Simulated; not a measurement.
Values are calculated unless marked as measured or tabulated.
Species: Pa66+. Configuration: [Ar] 3d7. Level of theory: scalar-relativistic Kohn-Sham, PBE, spin-polarised, spherical densities, finite nucleus; open shells are filled with parallel spins first (spin-orbit coupling, left out, can overturn this in heavy ions); Fermi nuclear charge, rms radius 5.6995 fm (a radial shooting solver on a logarithmic mesh with Libxc functionals).

Radial electron density D(r) = 4 pi r^2 rho(r):

r (bohr),D(r) (e/bohr),spin D(r)
0.0005514,9.153,-0.000262
0.0006118,10.59,-0.000303
0.0006843,12.38,-0.000353
0.0007593,14.28,-0.000406
0.0008493,16.63,-0.000471
0.0009424,19.11,-0.000540
0.001054,22.16,-0.000624
0.00117,25.35,-0.000711
0.001308,29.24,-0.000816
0.001452,33.28,-0.000925
0.001624,38.12,-0.00105
0.001802,43.11,-0.00118
0.002015,49.00,-0.00134
0.002236,54.96,-0.00149
0.002481,61.36,-0.00164
0.002775,68.71,-0.00182
0.003079,75.88,-0.00199
0.003444,83.86,-0.00216
0.003821,91.38,-0.00232
0.004274,99.38,-0.00246
0.004743,106.5,-0.00256
0.005305,113.6,-0.00261
0.005886,119.4,-0.00258
0.006584,124.5,-0.00241
0.007306,127.9,-0.00203
0.008171,129.9,-0.00125
0.009067,130.2,0.0000551
0.01006,128.9,0.00231
0.01125,126.1,0.00652
0.01249,122.6,0.0132
0.01397,118.5,0.0256
0.0155,115.2,0.0449
0.01733,113.2,0.0798
0.01923,113.7,0.133
0.02151,117.3,0.226
0.02387,123.9,0.365
0.0267,133.8,0.598
0.02963,144.7,0.929
0.03287,155.6,1.42
0.03677,164.9,2.18
0.0408,169.3,3.19
0.04563,167.8,4.67
0.05063,160.4,6.48
0.05664,147.3,8.93
0.06284,133.1,11.6
0.07029,119.5,14.9
0.07799,111.7,18.0
0.08724,110.2,21.1
0.0968,114.5,23.3
0.1083,121.5,24.5
0.1201,125.6,24.1
0.1333,123.3,22.4
0.1491,111.4,19.1
0.1654,92.58,15.2
0.1851,68.00,10.8
0.2053,45.66,7.13
0.2297,26.08,4.05
0.2548,13.57,2.12
0.285,5.743,0.917
0.3163,2.202,0.362
0.3538,0.6483,0.111
0.3925,0.1714,0.0307
0.4391,0.03242,0.00615
0.4872,0.005447,0.00110

D(r) has 3 maxima, at r = 0.00878, 0.0421, 0.123 bohr, and minima at 0.0179, 0.0845 bohr, inside which lie 1.86, 11.10 electrons.

Timing: the run behind this took 0.14 s of wall time on one thread (processor not recorded).
